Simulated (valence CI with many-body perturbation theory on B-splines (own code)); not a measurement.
Fr IV: key properties

Calculated by relativistic CI+MBPT: six valence electrons over a frozen Dirac-Fock core [Xe] 4f14 5d10, a basis of 9 s, 9 p, 8 d, 6 f, 3 g, 1 h functions for each j, with the one-electron correlation potential Σ1, the two-electron term Σ2, the three-electron term Σ3, Breit, model QED; selected CI, second order for the rest, scaled by the run's own slope (own B-spline code, finite nucleus).

No measured levels were compared; by estimate levels hold to about 250 cm⁻¹ or 0.2 % of their energy and the worst to 1 %, as in measured heavy ions of charge 2 to 7. Among the levels kept, up to 820 cm⁻¹ of a level comes from second order outside the variational space, and about a tenth of that is noise between levels of different J, which matters for small intervals.

Levels are named by their leading jj configuration (3d3/2^4 stands for four electrons in 3d with j = 3/2), which in mixed levels can hold well under half, so a name can repeat and another be missing.

Rates and lifetimes use the calculated energies. Strong lines usually hold to 10 to 20 %, long lifetimes can be off by a factor of two.

Problem. What is the ground level?

Solution. (6s^2 6p1/2^2 6p3/2^2) J=2, composition 72 % 6s2 6p4 3P + 24 % 6s2 6p4 1D, g = 1.375.

Problem. Among levels below 21.548 eV, which E1 lines absorb most strongly from the ground level?

Solution. to (6s^2 6p1/2^2 6p3/2 6d5/2) J=3 at 69.04 nm, f = 0.724; to (6s 6p1/2^2 6p3/2^3) J=2 at 66.22 nm, f = 0.153; to (6s^2 6p1/2^2 6p3/2 6d5/2) J=1 at 66.98 nm, f = 0.149.

Problem. Where does the other parity begin?

Solution. At (6s^2 6p1/2^2 6p3/2 6d3/2) J=2, 15.746 eV.

Problem. How well does LS coupling describe the low levels?

Solution. Among the lowest 20 levels the leading LS term, summed over configurations, holds 46 % on average. For single configurations the figures are 41 % in LS and 78 % in jj coupling. Terms mix most in the J = 1 level at 17.138 eV, where the leading one holds 27 %.

Problem. What are the static dipole polarisabilities of the lowest levels?

Solution. (6s^2 6p1/2^2 6p3/2^2) J=2 10.4; (6s^2 6p1/2^2 6p3/2^2) J=0 10.6; (6s^2 6p1/2 6p3/2^3) J=1 11.2 (tensor 0.11); (6s^2 6p1/2 6p3/2^3) J=2 11.3 (tensor 0.20) bohr³, of which the core gives 1.26.

Cost: the run behind this took 31 min of wall time on one thread of Intel Xeon at 2.3 GHz. The host was shared, so the time is rough.
